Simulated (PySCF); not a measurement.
The 4-electron isoelectronic series, non-relativistic

Calculated with PySCF 2.14 from differences of total energies of unrestricted determinants, without spin-orbit coupling. Each ion has its own even-tempered basis scaled to its charge (16s8p5d5f for the first); frozen: nothing. Ionisation energies in eV.

| ion | configuration | UHF | MP2 (all electrons) | NIST (with spin-orbit, Breit and QED) |
| --- | --- | --- | --- | --- |
| N³⁺ | [He] 2s2 (1S) | 74.977 | 76.508 | 77.474 |
| Sc¹⁷⁺ | [He] 2s2 (1S) | 1199.1 | 1203.1 | 1213.1 ± 0.4 (s) |
| Eu⁵⁹⁺ | [He] 2s2 (1S) | 12572.2 | 12583.1 | 13462 ± 7 (t) |
| Bi⁷⁹⁺ | [He] 2s2 (1S) | 22205.6 | 22219.7 | 25260 ± 140 (t) |
| Cm⁹²⁺ | [He] 2s2 (1S) | 29926.5 | 29942.7 | 36000 ± 400 (t) |

Each ion has its own basis, which adds noise of up to about 0.1 % along the series.

NIST values marked (s) are semi-empirical, (t) theoretical. Open shells are high-spin determinants of the terms that Hund's rules give.

MP2 underrates the 2s², 2p² near-degeneracy of four-electron ions.

All relativistic terms are absent from the calculated values; where these lie close to NIST, scalar and spin-orbit shifts of opposite sign can cancel.
